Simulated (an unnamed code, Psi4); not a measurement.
The unnamed-code input:
Unnamed-code input:
```yaml
crystal:
  periodic: [false, false, false]
  atoms:
    - {symbol: B, position_ang: [1.25460000, 0.28220000, 0.81690000]}
    - {symbol: H, position_ang: [1.84900000, -0.72330000, 1.06550000]}
    - {symbol: H, position_ang: [1.76290000, 0.91750000, -0.05490000]}
    - {symbol: H, position_ang: [1.03460000, 0.93010000, 1.79660000]}
    - {symbol: C, position_ang: [-0.10710000, -1.14110000, -0.83750000]}
    - {symbol: N, position_ang: [-0.21740000, -0.18940000, 0.25800000]}
    - {symbol: C, position_ang: [-1.03850000, 0.95350000, -0.11320000]}
    - {symbol: H, position_ang: [-1.08970000, -1.47870000, -1.18160000]}
    - {symbol: H, position_ang: [0.41760000, -0.66330000, -1.66360000]}
    - {symbol: H, position_ang: [0.47850000, -1.99910000, -0.51580000]}
    - {symbol: H, position_ang: [-0.63880000, -0.65320000, 1.05850000]}
    - {symbol: H, position_ang: [-2.04080000, 0.64840000, -0.42920000]}
    - {symbol: H, position_ang: [-0.55050000, 1.48220000, -0.93080000]}
    - {symbol: H, position_ang: [-1.11440000, 1.63410000, 0.73130000]}
basis:
  gaussian:
    orbitals: STO-3G
hamiltonian:
  xc: pbe
total_charge: -1
magnetization: {spin_polarized: true, initial_magnetization: 1}
accuracy: high
```

Q: Give the equivalent Psi4 input.

A: This is not unique; one that fits is 
```
memory 2 GB

molecule {
-1 2
B     1.25460000    0.28220000    0.81690000
H     1.84900000   -0.72330000    1.06550000
H     1.76290000    0.91750000   -0.05490000
H     1.03460000    0.93010000    1.79660000
C    -0.10710000   -1.14110000   -0.83750000
N    -0.21740000   -0.18940000    0.25800000
C    -1.03850000    0.95350000   -0.11320000
H    -1.08970000   -1.47870000   -1.18160000
H     0.41760000   -0.66330000   -1.66360000
H     0.47850000   -1.99910000   -0.51580000
H    -0.63880000   -0.65320000    1.05850000
H    -2.04080000    0.64840000   -0.42920000
H    -0.55050000    1.48220000   -0.93080000
H    -1.11440000    1.63410000    0.73130000
}

set {
  basis sto-3g
  reference uks
  scf_type pk
  puream true
  d_convergence 1e-8
  dft_radial_points 99
  dft_spherical_points 590
}

energy('pbe')
print_variables()
```

Both were run: the unnamed code gave -159.229104 Eh and Psi4 -159.229104 Eh, 0.001 mEh apart.
